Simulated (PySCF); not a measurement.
Values are calculated unless marked as measured or tabulated.
## Ga2AsH4

Ga2AsH4 is a small molecule, neutral, doublet. The structure, one conformer, was relaxed in the gas phase by PBE0-D3(BJ)/def2-SVP. No frequency run checks that it is a minimum.

SMILES: [GaH2][As][GaH2]

```csv
atom,x (Å),y (Å),z (Å)
Ga1,-1.290,-0.970,-0.573
As2,1.078,-0.983,-0.914
Ga3,1.354,0.912,0.520
H4,-2.205,-0.273,-1.643
H5,-1.893,-1.749,0.652
H6,1.705,0.674,2.032
H7,1.282,2.356,-0.097
```

EPR values by unrestricted B3LYP, def2-TZVP-core on As Ga, pcH-1 on H (-core: s and p functions uncontracted, three tight s functions added).

Problem. Predict g and the largest hyperfine couplings. Where does the spin sit?

Solution. g = 2.0079, 2.0787, 2.0841. The spin sits on As2 (98 %, bonded to 2 Ga) by Mulliken populations.
```json
{"atom": "As2", "isotope": "75As", "isotropic (MHz)": "-6.5", "dipolar, principal values (MHz)": "-260.6, -257.1, 517.8"}
{"atom": "Ga3", "isotope": "69Ga", "isotropic (MHz)": "-95.9", "dipolar, principal values (MHz)": "-4.3, 1.1, 3.2"}
{"atom": "Ga1", "isotope": "69Ga", "isotropic (MHz)": "-95.7", "dipolar, principal values (MHz)": "-4.1, 1.0, 3.2"}
{"atom": "H6", "isotope": "1H", "isotropic (MHz)": "43.5", "dipolar, principal values (MHz)": "-1.6, -1.4, 3.0"}
{"atom": "H4", "isotope": "1H", "isotropic (MHz)": "41.6", "dipolar, principal values (MHz)": "-1.6, -1.3, 3.0"}
{"atom": "H5", "isotope": "1H", "isotropic (MHz)": "39.7", "dipolar, principal values (MHz)": "-1.6, -1.3, 3.0"}
```

Problem. How do the isotropic couplings move with BHandHLYP?

Solution. As2 -6.5 to 49.9 MHz, Ga3 -95.9 to -105.4 MHz, Ga1 -95.7 to -105.1 MHz, H6 43.5 to 37.9 MHz.

Hyperfine couplings lack scalar relativity, which matters from Cu on.

Time and hardware: of two timed runs behind this (inputs of 7 atoms), the shorter took 9.3 min of wall time and the longer 10 min, on one thread of Arm Neoverse N1. The hosts were shared with other jobs.
